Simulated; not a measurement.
A basis-limit estimate, worked out

An elementary step of CH$_{8}$F$_{2}$OSi$_{2}$, closed shell (CH₆F₂Si₂ ([CH3][Si]([F])([F])[SiH3]) + H₂O → CH₄F₂OSi ([CH3][Si]([OH])([F])[F]) + SiH₄; bonds formed: Si1–O7, Si2–H6; bonds broken: Si1–Si2, H6–O7). “Start” is the structure reached by relaxing down from the saddle towards the reactants; PBE0-D4/def2-TZVP structures. The saddle:

| atom | x (Å) | y (Å) | z (Å) |
| --- | --- | --- | --- |
| Si1 | -0.9689 | 0.0774 | -0.4306 |
| Si2 | 1.2260 | -1.2280 | 0.7253 |
| F3 | -1.3322 | -1.2991 | -1.1305 |
| F4 | -2.3209 | 0.9170 | -0.7355 |
| C5 | 0.2883 | 1.1955 | -1.1991 |
| H6 | -0.4572 | -0.3033 | 1.5717 |
| O7 | -1.4178 | 0.0591 | 1.3155 |
| H8 | 2.3797 | -0.3343 | 1.0703 |
| H9 | 1.2869 | -2.3671 | 1.6973 |
| H10 | 1.5747 | -1.8202 | -0.6028 |
| H11 | -0.1542 | 1.7021 | -2.0611 |
| H12 | 1.1825 | 0.6554 | -1.5082 |
| H13 | 0.5900 | 1.9551 | -0.4726 |
| H14 | -1.8770 | 0.7905 | 1.7603 |

Program: an electronic-structure code. Basis: def2-TZVPP and def2-QZVPP. Cores are frozen in the correlated methods.

Energies in eV:

| quantity | saddle | start |
| --- | --- | --- |
| Hartree–Fock, triple zeta (X = 3) | -24336.87517 | -24339.20315 |
| Hartree–Fock, quadruple zeta (X = 4) | -24337.79017 | -24340.11952 |
| MP2 correlation, X = 3 | -32.87214 | -32.24629 |
| MP2 correlation, X = 4 | -35.61898 | -34.99456 |
| CCSD(T) correlation, X = 3 | -35.25187 | -34.66531 |

(1) Work out the barrier at the basis limit: extrapolate Hartree–Fock as E(X) = E∞ + A exp(−7.88 √X) and the MP2 correlation as E(X) = E∞ + B X^−2.97 (the exponents that Neese and Valeev fitted for def2-TZVPP and QZVPP), then add CCSD(T) − MP2 in triple zeta.

The T1 diagnostic stays at or below 0.013.

Answers

(1) Each step is linear, so take the differences first (saddle − start): Hartree–Fock 2.32798 (X = 3) and 2.32935 (X = 4); MP2 correlation -0.62585 and -0.62442; CCSD(T) correlation -0.58656.
Two points give E∞ = E(4) + w [E(4) − E(3)], with w = 1/(exp(7.88 (2 − √3)) − 1) = 0.1377 for Hartree–Fock and w = 1/((4/3)^2.97 − 1) = 0.7407 for the correlation.
Hartree–Fock: 2.32935 + 0.1377 × 0.00137 = 2.3295 eV.
MP2 correlation: -0.62442 + 0.7407 × 0.00143 = -0.6234 eV.
CCSD(T) − MP2: -0.58656 − (-0.62585) = 0.0393 eV.
Sum: 2.3295 + (-0.6234) + 0.0393 = 1.7454 eV, or 40.25 kcal/mol. Plain CCSD(T) in triple zeta gives 1.7414 eV, so the larger basis shifts the result by 0.0040 eV.

Labels in which every atom is bracketed show which atoms are joined, not bond orders.

For scale, one of the runs: CCSD(T)/def2-TZVPP, 320 basis functions, launched by `dft run in.yaml --threads 4 --pin off --events-out ev --progress --plain --max-ram 41984MiB --backend cuda --devices 0, --max-vram 37GiB`. Time: 4.5 s of wall clock on 4 CPU threads of an AMD EPYC 7R13 and a share of one NVIDIA H100; the host was shared. Peak host memory: 0.86 GiB.
